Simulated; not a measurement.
Results of a calculation; reference values are marked as such.
Dy20+, configuration [Kr] 4d10 (the NIST ground configuration). Level of theory: scalar-relativistic Kohn-Sham, exchange-only LDA, spin-polarised, spherical densities, point nucleus (a radial shooting solver on a logarithmic mesh with Libxc functionals).

Unscreened Slater integrals over Kohn-Sham orbitals (cm^-1). They are taken over the spin-up orbitals.

| integral | value |
|---|---|
| F0(4d,4d) | 358020 |
| F2(4d,4d) | 183350 |
| F4(4d,4d) | 124050 |
| F0(4d,4p) | 363900 |
| F2(4d,4p) | 187790 |
| G1(4d,4p) | 236870 |
| G3(4d,4p) | 150120 |
| F0(4d,4s) | 371070 |
| G2(4d,4s) | 186160 |
| F0(4d,3d) | 465440 |
| F2(4d,3d) | 124670 |
| F4(4d,3d) | 60608 |
| G0(4d,3d) | 39614 |
| G2(4d,3d) | 49203 |
| G4(4d,3d) | 38425 |
| F0(4p,4p) | 370720 |
| F2(4p,4p) | 194520 |
| F0(4p,4s) | 378210 |
| G1(4p,4s) | 257090 |
| F0(4p,3d) | 474080 |
| F2(4p,3d) | 127070 |
| G1(4p,3d) | 40674 |
| G3(4p,3d) | 40645 |
| F0(4s,4s) | 386390 |
| F0(4s,3d) | 488710 |
| G2(4s,3d) | 42915 |
| F0(3d,3d) | 939210 |
| F2(3d,3d) | 476560 |
| F4(3d,3d) | 306080 |

Timing: the calculation behind this took 0.2 s of wall time on one thread (processor not recorded).
